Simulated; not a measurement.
The gradient vanishes at this geometry of F2H6Si3 (point group C2v).

```xyz
11

Si     2.0424     0.1944    -0.1785
F     -0.4672    -0.4375    -2.1322
F     -0.1385    -2.2025    -0.2928
Si    -1.9217     0.3319     0.6619
Si    -0.1415    -0.6167    -0.5665
H      2.3949    -0.0107     1.2476
H      2.0863     1.6462    -0.4790
H      3.0167    -0.5196    -1.0378
H     -3.2057    -0.3038     0.2814
H     -1.6787     0.1308     2.1112
H     -1.9873     1.7876     0.3845
```
Charge 0, spin multiplicity 1.

**Question.** Is this stationary point a minimum or a saddle point for B3LYP (VWN5)/def2-TZVP, restricted? Give the evidence from the Hessian.

**Answer.** Minimum. Vibrational wavenumbers (cm⁻¹): 74, 86, 92, 142, 149, 219, 271, 373, 417, 490, 533, 539 (the lowest ones). Another start of this set ends 3.27 kcal/mol lower at this level (F[SiH](F)[SiH2][SiH3]; Cs).
